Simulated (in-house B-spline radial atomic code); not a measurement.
Ionisation energies along the 91-electron series, configuration [Rn] 5f5, as differences of self-consistent energies. Dirac energy differences include first-order Breit, QED and recoil terms. NIST's values go from ground level to ground level; the uncertainty of those that are theory runs from under 0.1 % in few-electron ions to several per cent in heavy many-electron ones. Computed with an all-electron radial atomic-structure program (B-spline basis): Dirac-Hartree-Fock, average of the configuration, finite nuclei.

For ions that NIST doesn't list, the configuration is carried over from the isoelectronic series.

```
  ion  configuration after  ionisation energy (eV)  IE/(q+1)² (eV)  Breit and QED recoil part (eV)  tabulated value (eV)    tabulated kind  computed minus tabulated (eV)
Ds19+             [Rn] 5f4                   479.0          1.1974                         0.26709                   483  tabulated theory                           -4.0
Rg20+             [Rn] 5f4                   517.5          1.1734                         0.26602                     -                 -                              -
Cn21+             [Rn] 5f4                   557.1          1.1511                         0.26386                     -                 -                              -
Fl23+             [Rn] 5f4                   639.9           1.111                         0.25613                     -                 -                              -
Mc24+             [Rn] 5f4                       ?               ?                               ?                     -                 -                              -
Lv25+             [Rn] 5f4                   727.2          1.0758                         0.24353                     -                 -                              -
Ts26+             [Rn] 5f4                       ?               ?                               ?                     -                 -                              -
Og27+             [Rn] 5f4                   819.0          1.0447                         0.22564                     -                 -                              -
```

**Question.** Fill in the row of Mc24+.

**Answer.** ionisation energy (eV): 683.0; IE/(q+1)² (eV): 1.0928; Breit and QED recoil part (eV): 0.25047.

**Question.** Fill in the row of Ts26+.

**Answer.** ionisation energy (eV): 772.6; IE/(q+1)² (eV): 1.0598; Breit and QED recoil part (eV): 0.23528.

Where a p, d or f electron is removed, the computed value is a mean over both j, so it misses the tabulated one by a part of the spin-orbit splitting; averaging over terms and missing correlation add to the gap, relatively most at low charge.

Cost: 16 timed runs behind this took 0.88 to 1.6 s of wall time each (median 1.3 s), on one thread (processor not recorded).
